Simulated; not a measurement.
Here is a job for the program.
Input:
```yaml
crystal:
  periodic: [false, false, false]
  atoms:
    - {symbol: C, position_ang: [-0.00000000, -0.00000000, -0.48312722]}
    - {symbol: N, position_ang: [0.00000000, 0.00000000, 0.64165945]}
    - {symbol: H, position_ang: [-0.00000000, -0.00000000, -1.59285286]}
basis:
  gaussian:
    orbitals: def2-SVP
hamiltonian:
  xc: r2scan
total_charge: 1
magnetization: {spin_polarized: true, initial_magnetization: 1}
```

Problem. What number of basis functions does the program with R2SCAN/def2-SVP give?

Solution. 33

Problem. What is the computed <S^2> (R2SCAN/def2-SVP)?

Solution. 0.790. This is for the lowest state found, with the unpaired electron in a σ orbital. Another minimum, with <S^2> = 0.767, is almost degenerate with it at this fixed geometry, so the order of the two states is not settled by this run.

Problem. Estimate the total energy that R2SCAN/def2-SVP returns for this input.

Solution. -92.7848 Eh
